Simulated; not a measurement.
All-electron atom: Th in [Rn] 5f0.75 6d2 7s1.25 (fractional occupations, a model configuration). Method: scalar-relativistic Kohn-Sham, r2SCAN, spin-unpolarised, spherical densities, finite nucleus; meta-GGA in the generalised Kohn-Sham scheme; Fermi nuclear charge, rms radius 5.7848 fm; computed with a radial shooting solver on a logarithmic mesh with Libxc functionals.

Radial electron density D(r) = 4 pi r^2 rho(r):

r (bohr)  D(r) (e/bohr)
0.001246          26.21
0.001462          32.09
0.001729          39.39
0.002029          47.48
0.002381          56.67
0.002794          66.89
0.003279          77.92
0.003848          89.38
0.004516          100.7
0.005299          111.2
0.006219          120.0
0.007298          126.2
0.008564          129.0
0.01005           128.3
0.01189           124.2
0.01395           118.8
0.01637           114.5
0.01921           114.3
0.02255           120.6
0.02646           134.0
0.03105           151.8
0.03644           168.0
0.04276           175.7
0.05018           170.9
0.05888           156.5
0.0691            142.2
0.08109           139.3
0.09592           151.5
0.1126            165.9
0.1321            165.4
0.155             143.5
0.1819            114.5
0.2135            100.7
0.2505            108.5
0.294             119.5
0.345             112.1
0.4049            85.66
0.4751            57.68
0.5575            42.18
0.6543            37.28
0.774             33.09
0.9083            25.65
1.066             17.68
1.251             12.33
1.468             9.554
1.723             7.640
2.021             5.631
2.372             3.706
2.784             2.286
3.267             1.447
3.834            0.9794
4.499            0.6645
5.322            0.3980
6.245            0.2055
7.329           0.08622
8.6             0.02878
10.09          0.007539
11.84          0.001541
13.9          0.0002455

D(r) has 4 maxima, at r = 0.00898, 0.0438, 0.122, 0.304 bohr, and minima at 0.0179, 0.0773, 0.215 bohr, inside which lie 1.85, 10.88, 29.99 electrons.

Timing: the calculation behind this needed 0.14 s (wall time) on one thread (processor not recorded).
